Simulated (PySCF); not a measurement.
C₄H₄F₂. Atoms are numbered in the order given.

```xyz
10

C      0.1525     2.7361     0.0000
C     -0.3082     1.4777     0.0000
C      0.5370     0.2996     0.0000
C      0.0639    -0.9483     0.0000
F      0.8074    -2.0254     0.0000
F     -1.2074    -1.2681     0.0000
H      1.2249     2.9531     0.0000
H     -0.5304     3.5881     0.0000
H     -1.3893     1.3029     0.0000
H      1.6236     0.4062     0.0000
```

Geometry: PBE0-D3(BJ)/def2-SVP. One conformer was computed; it need not be the lowest.

These are B3LYP/def2-TZVP (PySCF) values and carry that method's errors.

Atomic charges (e):

```tsv
atom	meta-Löwdin	Mulliken	IAO
C1	-0.26	-0.28	-0.32
C2	-0.09	-0.06	-0.13
C3	-0.22	-0.22	-0.26
C4	0.54	0.41	0.57
F5	-0.23	-0.16	-0.24
F6	-0.23	-0.16	-0.25
H7	0.11	0.11	0.14
H8	0.12	0.12	0.15
H9	0.12	0.12	0.15
H10	0.14	0.13	0.17
```

Q: Give the Mayer and Wiberg (Löwdin basis) orders of the bonds. (An estimate is asked for; the answer gives what the named calculation found.)

A: 
```tsv
bond	Mayer	Wiberg
C1–C2	1.82	2.10
C2–C3	1.06	1.32
C3–C4	1.80	1.91
C4–F5	1.12	1.83
C4–F6	1.13	1.81
C1–H7	0.97	0.89
C1–H8	0.97	0.90
C2–H9	0.95	0.82
C3–H10	0.94	0.81
```
